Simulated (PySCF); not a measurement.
PySCF input (PW6B95/def2-TZVPD):

```python
from pyscf import gto, scf, dft

mol = gto.M(
    atom='''
    Li   -0.00000000   -0.00000000   -2.02545249
    Cl    0.00000000    0.00000000    0.35743279
    ''',
    basis='def2-tzvpd',
    charge=1,
    spin=1,
    symmetry='C2v',
    verbose=4,
)

mf = dft.UKS(mol, xc='pw6b95').density_fit(auxbasis='def2-universal-jkfit')
mf.grids.level = 3
mf.conv_tol = 1e-9
mf.max_cycle = 100
mf.max_memory = 1500
mf.kernel()
if not mf.converged:
    mf = mf.newton()
    mf.kernel(mf.make_rdm1())
mf.analyze()
```

Output:

```
PySCF version 2.14.0

[INPUT] verbose = 4
[INPUT] num. atoms = 2
[INPUT] num. electrons = 19
[INPUT] charge = 1
[INPUT] spin (= nelec alpha-beta = 2S) = 1
[INPUT] symmetry C2v subgroup None
[INPUT] Mole.unit = angstrom
[INPUT] Symbol           X                Y                Z      unit          X                Y                Z       unit  Magmom
[INPUT]  1 Li     0.000000000000   0.000000000000  -2.025452490000 AA    0.000000000000   0.000000000000  -3.827550484418 Bohr   0.0
[INPUT]  2 Cl     0.000000000000   0.000000000000   0.357432790000 AA    0.000000000000   0.000000000000   0.675450081039 Bohr   0.0

nuclear repulsion = 11.3257813892409
point group symmetry = Coov, use subgroup C2v
symmetry origin: [ 0.00000000e+00  0.00000000e+00 -3.77945231e-09]
symmetry axis x: [1. 0. 0.]
symmetry axis y: [0. 1. 0.]
symmetry axis z: [0. 0. 1.]
num. orbitals of irrep A1 = 29
num. orbitals of irrep A2 = 4
num. orbitals of irrep B1 = 15
num. orbitals of irrep B2 = 15
number of shells = 25
number of NR pGTOs = 95
number of NR cGTOs = 63
basis = def2-tzvpd
ecp = {}

******** <class 'pyscf.df.df_jk.DFSymAdaptedUKS'> ********
method = DFSymAdaptedUKS
initial guess = minao
damping factor = 0
level_shift factor = 0
DIIS = <class 'pyscf.scf.diis.CDIIS'>
diis_start_cycle = 1
diis_space = 8
diis_damp = 0
SCF conv_tol = 1e-09
SCF conv_tol_grad = None
SCF max_cycles = 100
direct_scf = False
number electrons alpha = 10  beta = 9
XC library pyscf.dft.libxc version 7.1.2
    S. Lehtola, C. Steigemann, M. J. T. Oliveira, and M. A. L. Marques,  SoftwareX 7, 1–5 (2018)
XC functionals = pw6b95
    Y. Zhao and D. G. Truhlar,  J. Phys. Chem. A 109, 5656 (2005)
radial grids:
    Treutler-Ahlrichs [JCP 102, 346 (1995); DOI:10.1063/1.469408] (M4) radial grids

becke partition: Becke, JCP 88, 2547 (1988); DOI:10.1063/1.454033
pruning grids: <function nwchem_prune>
grids dens level: 3
symmetrized grids: C2v
atomic radii adjust function: <function treutler_atomic_radii_adjust>
small_rho_cutoff = 0
Freeze 0 electrons in irreps []
    19 free electrons in irreps A1 A2 B1 B2
Set gradient conv threshold to 3.16228e-05
tot grids = 32608
[...]
beta  HOMO (B1) = -0.572184616523488  LUMO (B2) = -0.451607483299998
  HOMO = -0.572184616523  LUMO = -0.4516074833  gap/eV = 3.28107
Extra cycle  E= -467.825280186229  delta_E= -5.8e-12  |g|= 1.6e-06  |ddm|= 3.53e-06
converged SCF energy = -467.825280186229  <S^2> = 0.75282624  2S+1 = 2.0028242
**** SCF Summaries ****
Total Energy =                        -467.825280186229293
Nuclear Repulsion Energy =              11.325781389240863
One-electron Energy =                 -663.010388038916744
Two-electron Energy =                  183.859326463446536
Two-electron Coulomb Energy =          214.152089789033681
DFT Exchange-Correlation Energy =      -30.292763325587153
HOMO-LUMO gap [eV] =                     3.281070917329352
Wave-function symmetry = B2
alpha occupancy for each irrep:     A1   A2   B1   B2
                                     6    0    2    2
beta  occupancy for each irrep:     A1   A2   B1   B2
                                     6    0    2    1
**** MO energy ****
alpha MO #1 (A1 #1), energy= -102.206340965484 occ= 1
alpha MO #2 (A1 #2), energy= -9.84208928315443 occ= 1
alpha MO #3 (B2 #1), energy= -7.58714888622177 occ= 1
alpha MO #4 (A1 #3), energy= -7.56548312433523 occ= 1
alpha MO #5 (B1 #1), energy= -7.56406656243811 occ= 1
alpha MO #6 (A1 #4), energy= -2.35363697596109 occ= 1
alpha MO #7 (A1 #5), energy= -1.09847716224961 occ= 1
alpha MO #8 (B2 #2), energy= -0.64347753189606 occ= 1
alpha MO #9 (A1 #6), energy= -0.611203493716236 occ= 1
alpha MO #10 (B1 #2), energy= -0.58984965529241 occ= 1
alpha MO #11 (A1 #7), energy= -0.222514546226577 occ= 0
alpha MO #12 (B2 #3), energy= -0.16704311477498 occ= 0
alpha MO #13 (B1 #3), energy= -0.162961211227277 occ= 0
alpha MO #14 (A1 #8), energy= -0.132212930265176 occ= 0
alpha MO #15 (B2 #4), energy= -0.0706905394696662 occ= 0
alpha MO #16 (A1 #9), energy= -0.0666595153574798 occ= 0
alpha MO #17 (B1 #4), energy= -0.0661561042562866 occ= 0
alpha MO #18 (A1 #10), energy= -0.0537128439731065 occ= 0
alpha MO #19 (A1 #11), energy= -0.0462033577702205 occ= 0
alpha MO #20 (B2 #5), energy= -0.0449464584485941 occ= 0
alpha MO #21 (B1 #5), energy= -0.041638483535225 occ= 0
alpha MO #22 (A2 #1), energy= -0.016547663882317 occ= 0
alpha MO #23 (A1 #12), energy= -0.0162204764351337 occ= 0
alpha MO #24 (A1 #13), energy= 0.0190366802773561 occ= 0
alpha MO #25 (B2 #6), energy= 0.0241048086576896 occ= 0
alpha MO #26 (B1 #6), energy= 0.0377546776955953 occ= 0
alpha MO #27 (A1 #14), energy= 0.0966511893402142 occ= 0
alpha MO #28 (A1 #15), energy= 0.250987534797222 occ= 0
alpha MO #29 (B2 #7), energy= 0.278273321348156 occ= 0
alpha MO #30 (B1 #7), energy= 0.295585992309881 occ= 0
alpha MO #31 (B2 #8), energy= 0.303192745717524 occ= 0
alpha MO #32 (B1 #8), energy= 0.30775922380627 occ= 0
alpha MO #33 (A1 #16), energy= 0.343601174395726 occ= 0
alpha MO #34 (A2 #2), energy= 0.345763615771224 occ= 0
alpha MO #35 (B2 #9), energy= 0.370829787037945 occ= 0
alpha MO #36 (B1 #9), energy= 0.397954490204183 occ= 0
alpha MO #37 (A1 #17), energy= 0.415017140916888 occ= 0
alpha MO #38 (A1 #18), energy= 0.532390086569524 occ= 0
alpha MO #39 (A1 #19), energy= 0.73343712897184 occ= 0
alpha MO #40 (A1 #20), energy= 1.16377519600171 occ= 0
alpha MO #41 (A1 #21), energy= 1.63682573732805 occ= 0
alpha MO #42 (A2 #3), energy= 1.63879072346774 occ= 0
alpha MO #43 (B2 #10), energy= 1.65159224170961 occ= 0
alpha MO #44 (B1 #10), energy= 1.68086007961105 occ= 0
alpha MO #45 (A1 #22), energy= 1.71991183726265 occ= 0
alpha MO #46 (B2 #11), energy= 1.78898286694004 occ= 0
alpha MO #47 (B1 #11), energy= 1.79900189994247 occ= 0
alpha MO #48 (A1 #23), energy= 1.80207699723936 occ= 0
alpha MO #49 (A2 #4), energy= 1.81006850903515 occ= 0
alpha MO #50 (B2 #12), energy= 1.81260763569014 occ= 0
alpha MO #51 (B1 #12), energy= 1.8398818877996 occ= 0
alpha MO #52 (A1 #24), energy= 1.8706511785978 occ= 0
alpha MO #53 (B2 #13), energy= 2.00976655107398 occ= 0
alpha MO #54 (B1 #13), energy= 2.05228568725395 occ= 0
alpha MO #55 (A1 #25), energy= 2.1376885339692 occ= 0
alpha MO #56 (B2 #14), energy= 5.56497330519529 occ= 0
alpha MO #57 (B1 #14), energy= 5.56532923479279 occ= 0
alpha MO #58 (A1 #26), energy= 5.67282716458598 occ= 0
alpha MO #59 (B2 #15), energy= 10.4582380813136 occ= 0
alpha MO #60 (B1 #15), energy= 10.493157829174 occ= 0
alpha MO #61 (A1 #27), energy= 10.5621501721609 occ= 0
alpha MO #62 (A1 #28), energy= 13.7987167287457 occ= 0
alpha MO #63 (A1 #29), energy= 24.4139396849869 occ= 0
beta  MO #1 (A1 #1), energy= -102.198552982239 occ= 1
beta  MO #2 (A1 #2), energy= -9.83587634059643 occ= 1
beta  MO #3 (B2 #1), energy= -7.5629555597774 occ= 1
beta  MO #4 (A1 #3), energy= -7.56138650092282 occ= 1
beta  MO #5 (B1 #1), energy= -7.56001953021889 occ= 1
beta  MO #6 (A1 #4), energy= -2.35376547463433 occ= 1
beta  MO #7 (A1 #5), energy= -1.04249462356256 occ= 1
beta  MO #8 (A1 #6), energy= -0.593983852691593 occ= 1
beta  MO #9 (B1 #2), energy= -0.572184616523488 occ= 1
beta  MO #10 (B2 #2), energy= -0.451607483299998 occ= 0
beta  MO #11 (A1 #7), energy= -0.221644742138082 occ= 0
beta  MO #12 (B1 #3), energy= -0.162898613674834 occ= 0
beta  MO #13 (B2 #3), energy= -0.161641493460937 occ= 0
beta  MO #14 (A1 #8), energy= -0.129052217243956 occ= 0
beta  MO #15 (B1 #4), energy= -0.0656113997832222 occ= 0
beta  MO #16 (B2 #4), energy= -0.0645023613286 occ= 0
beta  MO #17 (A1 #9), energy= -0.064111170739172 occ= 0
beta  MO #18 (A1 #10), energy= -0.0517297605804374 occ= 0
beta  MO #19 (A1 #11), energy= -0.0424491429162123 occ= 0
beta  MO #20 (B1 #5), energy= -0.0410402213198484 occ= 0
beta  MO #21 (B2 #5), energy= -0.0401461319528682 occ= 0
beta  MO #22 (A2 #1), energy= -0.000919167133330845 occ= 0
beta  MO #23 (A1 #12), energy= -0.000501378683147351 occ= 0
beta  MO #24 (A1 #13), energy= 0.0216988332119447 occ= 0
beta  MO #25 (B1 #6), energy= 0.0395120116795393 occ= 0
beta  MO #26 (B2 #6), energy= 0.0396427678428566 occ= 0
beta  MO #27 (A1 #14), energy= 0.100409212391423 occ= 0
beta  MO #28 (A1 #15), energy= 0.254302754751155 occ= 0
beta  MO #29 (B1 #7), energy= 0.298046917537878 occ= 0
beta  MO #30 (B2 #7), energy= 0.298592415815135 occ= 0
beta  MO #31 (B2 #8), energy= 0.30934375554712 occ= 0
beta  MO #32 (B1 #8), energy= 0.309841488361331 occ= 0
beta  MO #33 (A2 #2), energy= 0.384184349246501 occ= 0
beta  MO #34 (A1 #16), energy= 0.385976402644395 occ= 0
beta  MO #35 (B1 #9), energy= 0.40454448616455 occ= 0
beta  MO #36 (B2 #9), energy= 0.405987433264528 occ= 0
beta  MO #37 (A1 #17), energy= 0.427385768470895 occ= 0
beta  MO #38 (A1 #18), energy= 0.535146562440634 occ= 0
beta  MO #39 (A1 #19), energy= 0.751940114547683 occ= 0
```
